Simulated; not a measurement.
`Cl[SiH2][ZnH]` + `C[SiH2]O` → `C[SiH2][O][ZnH]` + `[SiH3]Cl` at 700 K and 1 bar (cleavage of the Zn–Si bond).

Calculated with an electronic-structure code (gas phase, PBE0-D4/def2-TZVP geometries, no zero-point term in ΔE). CCSD(T)/CBS adds triple-zeta CCSD(T) − MP2 to the extrapolated MP2 energy (def2 sets, frozen cores). This one scheme is used for every species. Scalar relativity is left out up to krypton. Each species was taken in one conformer, which may not be the lowest.

| species | CCSD(T)/CBS energy (Eh) | H − E (kJ/mol) | S (J/(mol·K)) |
| --- | --- | --- | --- |
| `Cl[SiH2][ZnH]` | -2529.06736 | 120.0 | 400.6 |
| `C[SiH2]O` | -405.96945 | 239.3 | 390.4 |
| `C[SiH2][O][ZnH]` | -2184.36423 | 245.8 | 476.3 |
| `[SiH3]Cl` | -750.69636 | 107.0 | 306.4 |

H − E and S are ideal-gas, rigid-rotor, harmonic terms from PBE0-D4/def2-TZVP, for one conformer and one mirror image of each species. 1 Eh = 2625.50 kJ/mol, R = 8.31446 J/(mol·K).

By hand: ΔE, ΔH, ΔS and ΔG.

ΔE = (-2184.36423) + (-750.69636) − (-2529.06736) − (-405.96945) = -0.02378 Eh = -62.4 kJ/mol. Δ(H − E) = 245.8 + 107.0 − 120.0 − 239.3 = -6.5, so ΔH = -68.9 kJ/mol. ΔS = 476.3 + 306.4 − 400.6 − 390.4 = -8.3 J/(mol·K). ΔG = -68.9 − 700 × (-8.3)/1000 = -63.1 kJ/mol.

By hand: the equilibrium constant, and the temperature at which ΔG would vanish if ΔH and ΔS stayed fixed.

log₁₀ K = −ΔG/(RT ln 10) = 4.7. ΔG = 0 at ΔH/ΔS = 8301 K, far beyond where these terms or the molecules hold.

The number of gas molecules stays the same, so ΔS is small and ΔH decides. A doubt of 5 kJ/mol in ΔE shifts log₁₀ K by 0.4 here. Other conformers and mirror images would add mixing entropy, several J/(mol·K) or more a flexible species. Modes under 60 cm⁻¹, often nearly free rotors, make the harmonic entropy too high. These are equilibria of isolated gas molecules and say nothing of rates. Largest T1 diagnostic: 0.015 (customary marks: 0.02 for closed shells, 0.045 for open ones).

Wall times of runs on species here (5 to 10 atoms): PBE0-D4/def2-TZVP relaxation (4 runs), 5.5 to 55 s each on 2 threads, plus one NVIDIA H100 GPU for one of the runs; PBE0-D4/def2-TZVP vibrational analysis (4 runs), 13 s to 2.3 min each on 2 threads, plus one NVIDIA H100 GPU for one of the runs. They ran on AMD EPYC 7B13 or AMD EPYC 7R13 (where recorded). Some hosts and some GPUs were shared, and the program was a development build.
